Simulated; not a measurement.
Results of a calculation; reference values are marked as such.
Isoelectronic series with 91 electrons, each ion in its NIST ground configuration. Level of theory: scalar-relativistic Kohn-Sham, PBE, spin-unpolarised, spherical densities, finite nucleus; Fermi nuclear charge, rms radius of each element as measured or else 0.836 A^(1/3) + 0.57 fm (a radial shooting solver on a logarithmic mesh with Libxc functionals). Total energies (hartree) and mean radii <r> (bohr):

ion       configuration  E (hartree)      5f     6p      6s
Pa     [Rn] 5f2 6d1 7s2  -27190.5879   1.614  1.864   1.510
Cm5+           [Rn] 5f5  -31194.4044   1.103  1.558   1.302
Md10+          [Rn] 5f5  -35580.2761  0.8636  1.285   1.105
Sg15+          [Rn] 5f5  -40378.8858  0.7298  1.104  0.9592

5f drops below 6p between Cm5+ and Md10+.

Run times: 4 timed runs behind this took 0.19 to 0.22 s of wall time each, on one thread (processor not recorded).
